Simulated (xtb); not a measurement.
Intended: C5H9O, doublet, at a GFN2-xTB geometry, atoms displaced at random by about 0.06 Å a coordinate, GFN2-xTB (xtb).

Here is a job for xtb.
```
$ xtb mol.xyz --gfn 2 --chrg 0 --uhf 1 --opt --cycles 2 --json

# file mol.xyz
15

C      2.62063348    -0.33567158    -0.20456775
C      1.36443231     0.03934178    -0.54627422
C      0.37513350    -0.20835324     0.63302376
C     -1.06736627     0.30977889     0.26356858
C     -1.99252055    -0.77424548    -0.38460152
O     -1.21093542     1.47419499     0.29464023
H      3.27804939     0.13304276     0.42635580
H      2.88467814    -1.64639245    -0.23186750
H      0.95129175    -0.59212135    -1.44933976
H      1.29587233     1.00838780    -0.72018814
H      0.20967214    -1.23560774     0.92543806
H      0.68536964     0.32413839     1.52574129
H     -2.82991429    -0.19578049    -0.79113132
H     -1.47650660    -1.46780916    -1.08309971
H     -2.31569169    -1.33675980     0.44687055
```

It wrote (shortened):

```
 ---------------------------------------------------------------------------
     #   Z sym  total        # sym  WBO       # sym  WBO       # sym  WBO
 ---------------------------------------------------------------------------
     1   6 C    3.255 --     2 C    1.118     8 H    0.987     7 H    0.985
     2   6 C    3.992 --     1 C    1.118     9 H    0.968    10 H    0.966
                             3 C    0.897
     3   6 C    3.988 --     4 C    0.992    11 H    0.977    12 H    0.969
                             2 C    0.897
     4   6 C    3.925 --     6 O    1.848     5 C    1.006     3 C    0.992
     5   6 C    3.994 --     4 C    1.006    13 H    0.982    14 H    0.967
                            15 H    0.956
     6   8 O    2.075 --     4 C    1.848
     7   1 H    0.999 --     1 C    0.985
     8   1 H    0.998 --     1 C    0.987
     9   1 H    0.998 --     2 C    0.968
    10   1 H    0.997 --     2 C    0.966
    11   1 H    0.998 --     3 C    0.977
    12   1 H    0.996 --     3 C    0.969
    13   1 H    0.995 --     5 C    0.982
    14   1 H    0.996 --     5 C    0.967
    15   1 H    0.996 --     5 C    0.956
 ---------------------------------------------------------------------------

Topologies differ in total number of bonds
Writing topology from bond orders to xtbtopo.mol

molecular dipole:
                 x           y           z       tot (Debye)
 q only:        0.222      -1.044      -0.133
   full:        0.216      -1.267      -0.074       3.273
molecular quadrupole (traceless):
                xx          xy          yy          xz          yz          zz
 q only:        1.007       4.328      -2.416       1.100      -0.646       1.409
  q+dip:        0.425       5.292      -2.054       2.393      -0.475       1.629
   full:        0.397       5.365      -2.905       1.524      -0.858       2.508

optimized geometry written to: xtbopt.xyz

           -------------------------------------------------
          | TOTAL ENERGY              -19.255958961696 Eh   |
          | GRADIENT NORM               0.101353455993 Eh/α |
          | HOMO-LUMO GAP               2.095512593827 eV   |
           -------------------------------------------------

normal termination of xtb
```

Diagnose this run.

--cycles 2 stops the optimiser early. The run doesn't converge: `*** FAILED TO CONVERGE GEOMETRY OPTIMIZATION IN 2 ITERATIONS ***`. Mend: leave the default.
```diff
-$ xtb mol.xyz --gfn 2 --chrg 0 --uhf 1 --opt --cycles 2 --json
+$ xtb mol.xyz --gfn 2 --chrg 0 --uhf 1 --opt --json
```
The mended run converges to -19.26163 Eh.
